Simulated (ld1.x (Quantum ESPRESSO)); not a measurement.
## Varying the TM potential for actinium

Base potential:

Ac (Z = 89), norm-conserving Troullier–Martins (Kleinman–Bylander form), made with ld1.x (Quantum ESPRESSO) 7.5 (LDA (PZ), scalar-relativistic). Core [Xe] 4f14 5d10, reference 6s2 6p6 6d1 7s2 7p0. Waves: 6s (bound): rc 1.90 bohr; 6p (bound): rc 2.35 bohr; 5f channel at 0.1 Ry: rc 3.55 bohr; 6d (bound): rc 3.85 bohr. Local part: the d channel. Core correction: none.

Occupied shells without a wave of their own: 7s. They enter only through the test configuration that unscreens the potential.

All-electron outer shells of the reference configuration (LDA (PZ), scalar-relativistic, ld1.x):

```json
{"shell": "5d", "level (eV)": "-80.17", "outermost node (bohr)": "0.45", "outermost maximum (bohr)": "0.86"}
{"shell": "6s", "level (eV)": "-40.82", "outermost node (bohr)": "0.83", "outermost maximum (bohr)": "1.45"}
{"shell": "6p", "level (eV)": "-20.25", "outermost node (bohr)": "0.95", "outermost maximum (bohr)": "1.75"}
{"shell": "7s", "level (eV)": "-4.09", "outermost node (bohr)": "1.90", "outermost maximum (bohr)": "3.71"}
{"shell": "6d", "level (eV)": "-2.38", "outermost node (bohr)": "1.17", "outermost maximum (bohr)": "2.65"}
{"shell": "7p", "level (eV)": "-1.25", "outermost node (bohr)": "2.40", "outermost maximum (bohr)": "5.20"}
```

Cutoffs, loose and tight: the cutoffs (Ry, on a coarse ladder) from which the occupation-weighted sum of valence levels, in a spherical-Bessel basis at the reference potential, stays within 10 and 1 mRy of its value at 400 Ry. They do not see the model core or the augmentation charge, which bear on the density cutoff. Test errors are all-electron minus pseudo excitation energies from the reference, over the configurations 6s2 6p6 6d1 7s1 7p0; 6s2 6p6 6d1 7s0 7p0; 6s2 6p6 6d0 7s0 7p0; 6s2 6p6 6d1 7s1.5 7p0; 6s2 6p6 6d2 7s1 7p0; 6s2 6p6 6d2 7s0 7p0; 6s1 6p6 6d1 7s2 7p0 (two spin-polarised tests are not counted in the largest error). A dash means not determined; rows that change the core or the reference have their own tests.

A true bound ghost makes a file unfit for plane-wave use even where its test errors are small: the radial tests pick states by their node count and pass the ghost by.

On the changes marked as counting shells twice: ld1.x takes every shell without a wave as core, so the model core holds the marked electrons as well and exchange and correlation see them twice. This cancels in the reference configuration, but the file is broken for other ones, and its errors say nothing about a proper core correction.

```tsv
change	outcome	cutoff, loose	cutoff, tight	bound ghosts	largest test error (meV)
base	generated, misses its reference levels by 0.89 eV	40 Ry	70 Ry	none	-4566
core correction a·sin(br)/r model core inside 1.98 bohr (7s counted twice)	generated, misses its reference levels by 0.89 eV	40 Ry	70 Ry	none	-5429
core [Xe] 4f14 5d10 6s2, valence charge 9; reference 6p6 6d1 7s2 7p0; waves now 6p (bound): rc 2.35 bohr; 6d (bound): rc 3.30 bohr; 5f channel at 0.1 Ry: rc 2.85 bohr; 7s (bound): rc 3.15 bohr; local potential the s channel; core correction a·sin(br)/r model core inside 1.15 bohr	generated	21 Ry	40 Ry	none	-426
wave 6p (bound): rc 2.35 bohr becomes 6p (bound): rc 3.16 bohr	generated, misses its reference levels by 0.89 eV	40 Ry	70 Ry	none	-4549
wave 5f channel at 0.1 Ry: rc 3.55 bohr becomes 5f channel at 1.43 Ry: rc 3.55 bohr	generated, misses its reference levels by 0.89 eV	40 Ry	70 Ry	none	-4566
local potential all-electron potential smoothed inside 2.00 bohr (lloc = -2)	generated	40 Ry	70 Ry	none	+29
functional PBEsol	generated, misses its reference levels by 0.96 eV	40 Ry	70 Ry	none	-4904
wave 5f channel at 0.1 Ry: rc 3.55 bohr becomes 5f channel at 0.1 Ry: rc 5.30 bohr	generated, misses its reference levels by 0.89 eV	40 Ry	70 Ry	f	-4566
```

**Question.** What comes out with this change to the base: all radii scaled by about 1.20 (s 2.28, p 2.82, d 4.62, f 4.26 bohr)?

**Answer.** outcome: generated, misses its reference levels by 0.70 eV; cutoff, loose: 30 Ry; cutoff, tight: 35 Ry; bound ghosts: none; largest test error (meV): -3289.

**Question.** What comes out with this change to the base: wave 6d (bound): rc 3.85 bohr becomes 6d (bound): rc 3.54 bohr?

**Answer.** outcome: generated, misses its reference levels by 0.88 eV; cutoff, loose: 40 Ry; cutoff, tight: 70 Ry; bound ghosts: none; largest test error (meV): -4476.

**Question.** What comes out with this change to the base: wave 6s (bound): rc 1.90 bohr becomes 6s (bound): rc 2.28 bohr?

**Answer.** outcome: generated, misses its reference levels by 0.91 eV; cutoff, loose: 30 Ry; cutoff, tight: 45 Ry; bound ghosts: none; largest test error (meV): -4341.

Timing: 11 timed runs behind this took 3 to 5.4 s of wall time each (median 3 s), on one thread (processor not recorded).
